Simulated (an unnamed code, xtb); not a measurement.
One start relaxed at several levels (xtb for GFN2-xTB, else the unnamed code in def2-TZVP; correlated levels with the program's default frozen cores; the unnamed code runs restricted): CSi3, start arrangement: tetrahedron, atoms in the order Si-Si-Si-C.

```xyz
4

Si     0.3943     0.8357     0.8797
Si    -0.1954     0.6134    -1.1120
Si    -1.0966    -0.5437     0.3912
C      0.8977    -0.9056    -0.1589
```
Charge 0, spin multiplicity 1.

MP2 started from a stationary point reached with PBE0-D3(BJ)/def2-TZVP. Bonds are judged by distance (1.2 times the sum of covalent radii, 1.32 for bridging hydrogen, 1.5 where pieces are held stiffly; atoms across a flat four-ring of two O, N, S or halogen bridges, and doubly bridged s-block atoms, are not joined).

```
level        first stationary point  lowering from it (kcal/mol)                                                                                              final structure  point group  C–Si bonds (Å)  Si–Si bonds (Å)  lowest mode (cm⁻¹)  rough cost (core-s, shared machine)
-----------  ----------------------  ---------------------------  -----------------------------------------------------------------------------------------------------------  -----------  --------------  ---------------  ------------------  -----------------------------------
GFN2-xTB                    minimum                          0.0                       planar, 4 bonds (1 C with 3 neighbours, 1 Si with 1 neighbour, 2 Si with 2 neighbours)          C2v  1.752 to 1.921            2.266                 118                                    -
PBE0-D3(BJ)                 minimum                          0.0  planar, 5 bonds (1 C with 3 neighbours, 2 Si with 2 neighbours, 1 Si with 3 neighbours) [Si]1=C2[Si]=[Si]12          C2v  1.757 to 1.928            2.408                 171                                  100
MP2                         minimum                          0.0  planar, 5 bonds (1 C with 3 neighbours, 2 Si with 2 neighbours, 1 Si with 3 neighbours) [Si]1=C2[Si]=[Si]12          C2v               …                …                   …       200 (from a pre-relaxed start)
```

Estimate the withheld MP2 entries.


- MP2, C–Si bonds (Å): 1.776 to 1.946
- MP2, Si–Si bonds (Å): 2.418
- MP2, lowest mode (cm⁻¹): 180

The multiplicity was held at 1; other spin states were not compared, and one may lie lower.
